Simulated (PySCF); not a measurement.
Order these species by their calculated properties.

Species are written as SMILES; each is one conformer at its optimised geometry, gas phase, non-relativistic unless stated. Electronic properties by PySCF.

The conformers computed, where there is a choice (atom-mapped SMILES and torsion angles):
- `[H]/[N:5]=[C:3](\[CH2:2][CH3:1])[CH3:4]`: C1–C2–C3–C4 77°
- `[CH3:1][O:2][CH2:3][SiH2:4][CH3:5]`: C1–O2–C3–Si4 180°, O2–C3–Si4–C5 55°
- `[CH3:1][N:2]([CH3:3])[c:4]1[cH:5][cH:6][n:7][cH:8][cH:9]1`: C1–N2–C4–C5 180°
- `[CH3:1][C:2]([CH3:3])([CH3:4])[P@@:5]1(=[O:6])[CH:7]=[C:8]1[F:9]`: C1–C2–P5–O6 58°
- `[CH2:1]=[N:2][CH2:3][C:4](=[CH2:5])[C:6](=[CH2:7])[N:8]=[CH2:9]`: C1–N2–C3–C4 118°, N2–C3–C4–C5 -120°, C3–C4–C6–C7 -1°, C4–C6–N8–C9 132°
- `[CH:1]#[C:2][BH:3][O:4][CH3:5]`: C2–B3–O4–C5 0°

(1) Rank by static isotropic polarisability, highest first (wB97X-D/def2-SVPD at PBE0-D3(BJ)/def2-SVP geometries).
A. `CN(C)c1ccncc1`
B. `CC(C)(C)[P@@]1(C(=C1)F)=O`
C. `[H]/N=C(/C)CC`
D. `COC[SiH2]C`

(2) Rank by electronic spatial extent ⟨r²⟩ about the centre of nuclear charge, highest first (wB97X-D/def2-SVPD at PBE0-D3(BJ)/def2-SVP geometries).
A. `N(=C)C(=C)C(CN=C)=C`
B. `[H]/N=C(/C)CC`
C. `COC[SiH2]C`
D. `CC(C)(C)[P@@]1(=O)C=C1F`
E. `CN(C)c1ccncc1`
F. `C#CBOC`

(3) By how much do the two ends of that ranking differ?

(4) Rank by dipole moment, lowest first (wB97X-D/def2-SVPD at PBE0-D3(BJ)/def2-SVP geometries).
A. `CN(C)c1ccncc1`
B. `C=NCC(=C)C(=C)N=C`
C. `C1([P@](=O)(C=1)C(C)(C)C)F`
D. `[H]/N=C(/C)CC`
E. `C#CBOC`

(5) Give the two extremes of that set in atomic units.

(6) Rank by lowest singlet excitation, highest first (TDDFT wB97X-D/def2-SVPD at PBE0-D3(BJ)/def2-SVP geometries).
A. `[H]/N=C(/C)CC`
B. `N(=C)CC(C(N=C)=C)=C`
C. `[P@@]1(=O)(C(C)(C)C)C=C1F`
D. `CC(C)O[SiH3]`
E. `[CH3][Ga]([CH3])([CH3])<-[SH2]`
F. `C#CBOC`

(7) Give the two extremes of that set as wavelengths.

(8) Rank by smallest rotational constant, highest first (PBE0-D3(BJ)/def2-SVP).
A. `C#CBOC`
B. `COC[SiH2]C`
C. `[H]/N=C(/C)CC`
D. `CC(C)(C)[P@@]1(=O)C=C1F`
E. `C(C(CN=C)=C)(=C)N=C`

(9) By how much do the two ends of that ranking differ?

(10) Rank by vertical ionisation energy, highest first (ΔSCF wB97X-D/def2-SVPD at PBE0-D3(BJ)/def2-SVP geometries).
A. `[H]/N=C(/C)CC`
B. `C#CBOC`
C. `CC(C)(C)[P@@]1(=O)C=C1F`
D. `CN(C)c1ccncc1`

Answers

(1) A (99.1 au), B (93.5 au), D (71.3 au), C (57.8 au).

(2) A (1402 bohr²), D (1383 bohr²), E (1258 bohr²), C (772 bohr²), B (489 bohr²), F (462 bohr²).

(3) By 940 bohr², between `C=NCC(=C)C(=C)N=C` and `C#CBOC`.

(4) B (1.42 D), E (2.05 D), D (2.63 D), C (4.06 D), A (4.75 D).

(5) `C=NCC(=C)C(=C)N=C`: 0.56 au; `CN(C)c1ccncc1`: 1.87 au.

(6) D (7.28 eV), E (6.40 eV), C (5.99 eV), A (5.52 eV), F (5.10 eV), B (4.47 eV).

(7) `C=NCC(=C)C(=C)N=C`: 278 nm; `[H][Si]([H])([H])OC(C)C`: 170 nm.

(8) C (2.957 GHz), A (2.655 GHz), B (1.698 GHz), D (0.943 GHz), E (0.865 GHz).

(9) By 2.092 GHz, between `[H]/N=C(/C)CC` and `C=NCC(=C)C(=C)N=C`.

(10) B (10.67 eV), C (9.89 eV), A (9.63 eV), D (7.87 eV).

Wall-clock times with 10 to 19 atoms in the input: PBE0-D3(BJ)/def2-SVP geometry optimisation (5 runs), 12 s to 5.2 min each; TDDFT wB97X-D/def2-SVPD (8 runs), 31 s to 17 min each. They ran on one thread of AMD EPYC 9R45 or Arm Neoverse V1 (where recorded). Each time covers all that its run computed. Some hosts were shared, so the times are rough.
